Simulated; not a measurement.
Te III, configuration [Kr] 4d10 5s2 5p2.

Calculated with a radial shooting solver on a logarithmic mesh with Libxc functionals: Dirac Kohn-Sham, BLYP, spin-unpolarised, spherical densities, point nucleus; open shells fill j = l - 1/2 first.

Energy parts (eV):
part                       energy
total                 -184942.312
kinetic                195609.550
electron-nucleus      -448324.478
Hartree                 72566.533
exchange-correlation    -4793.917

Orbitals (lengths in bohr, moments of r in powers of bohr; <r^-3> diverges for s and p1/2; r(90%) holds 90 % of the orbital's charge):
[
 {"orbital": "1s1/2", "occ.": "2", "eigenvalue (eV)": "-31630.75", "<r>": "0.02781", "<r^2>": "0.001048", "<r^-3>": "-", "r(90%)": "0.0500"},
 {"orbital": "2s1/2", "occ.": "2", "eigenvalue (eV)": "-4865.104", "<r>": "0.1194", "<r^2>": "0.01688", "<r^-3>": "-", "r(90%)": "0.185"},
 {"orbital": "2p1/2", "occ.": "2", "eigenvalue (eV)": "-4559.742", "<r>": "0.1008", "<r^2>": "0.01250", "<r^-3>": "-", "r(90%)": "0.165"},
 {"orbital": "2p3/2", "occ.": "4", "eigenvalue (eV)": "-4285.115", "<r>": "0.1064", "<r^2>": "0.01379", "<r^-3>": "4908", "r(90%)": "0.173"},
 {"orbital": "3s1/2", "occ.": "2", "eigenvalue (eV)": "-983.1271", "<r>": "0.3219", "<r^2>": "0.1186", "<r^-3>": "-", "r(90%)": "0.474"},
 {"orbital": "3p1/2", "occ.": "2", "eigenvalue (eV)": "-857.5783", "<r>": "0.3123", "<r^2>": "0.1133", "<r^-3>": "-", "r(90%)": "0.470"},
 {"orbital": "3p3/2", "occ.": "4", "eigenvalue (eV)": "-806.4057", "<r>": "0.3237", "<r^2>": "0.1216", "<r^-3>": "933.7", "r(90%)": "0.486"},
 {"orbital": "3d3/2", "occ.": "4", "eigenvalue (eV)": "-584.8495", "<r>": "0.2947", "<r^2>": "0.1030", "<r^-3>": "148.6", "r(90%)": "0.464"},
 {"orbital": "3d5/2", "occ.": "6", "eigenvalue (eV)": "-574.1469", "<r>": "0.2983", "<r^2>": "0.1054", "<r^-3>": "137.8", "r(90%)": "0.469"},
 {"orbital": "4s1/2", "occ.": "2", "eigenvalue (eV)": "-182.9640", "<r>": "0.7643", "<r^2>": "0.6606", "<r^-3>": "-", "r(90%)": "1.10"},
 {"orbital": "4p1/2", "occ.": "2", "eigenvalue (eV)": "-139.8067", "<r>": "0.8012", "<r^2>": "0.7324", "<r^-3>": "-", "r(90%)": "1.17"},
 {"orbital": "4p3/2", "occ.": "4", "eigenvalue (eV)": "-130.0543", "<r>": "0.8299", "<r^2>": "0.7858", "<r^-3>": "178.0", "r(90%)": "1.22"},
 {"orbital": "4d3/2", "occ.": "4", "eigenvalue (eV)": "-61.2054", "<r>": "0.9622", "<r^2>": "1.087", "<r^-3>": "20.97", "r(90%)": "1.47"},
 {"orbital": "4d5/2", "occ.": "6", "eigenvalue (eV)": "-59.7291", "<r>": "0.9742", "<r^2>": "1.115", "<r^-3>": "19.25", "r(90%)": "1.49"},
 {"orbital": "5s1/2", "occ.": "2", "eigenvalue (eV)": "-32.3824", "<r>": "1.979", "<r^2>": "4.408", "<r^-3>": "-", "r(90%)": "2.87"},
 {"orbital": "5p1/2", "occ.": "2", "eigenvalue (eV)": "-22.7593", "<r>": "2.299", "<r^2>": "5.983", "<r^-3>": "-", "r(90%)": "3.37"},
 {"orbital": "5p3/2", "occ.": "0", "eigenvalue (eV)": "-21.6933", "<r>": "2.382", "<r^2>": "6.421", "<r^-3>": "19.45", "r(90%)": "3.49"},
 {"orbital": "6s1/2", "occ.": "0", "eigenvalue (eV)": "-10.4876", "<r>": "4.558", "<r^2>": "23.17", "<r^-3>": "-", "r(90%)": "6.46"}
]

The highest occupied level is 5p1/2 at -22.759 eV. Summed over all electrons, <r^2> = 39.86 bohr^2, which gives a Langevin (diamagnetic) susceptibility term of -31.6 x 10^-6 cm^3/mol. The density falls to 0.001 e/bohr^3 at r = 3.91 bohr. For comparison, the ionisation energy in NIST's Atomic Spectra Database is 27.84 eV (measured). In exact Kohn-Sham theory the highest level is minus the ionisation energy, but local and semilocal functionals leave it too shallow, through self-interaction and a potential that decays too fast; potentials with the right tail come closer.

Beside tabulated values, note that spin-unpolarised runs miss the spin-polarisation part of the exchange energy of open shells.

Timing: the run behind this took 0.19 s of wall time on one thread (processor not recorded).
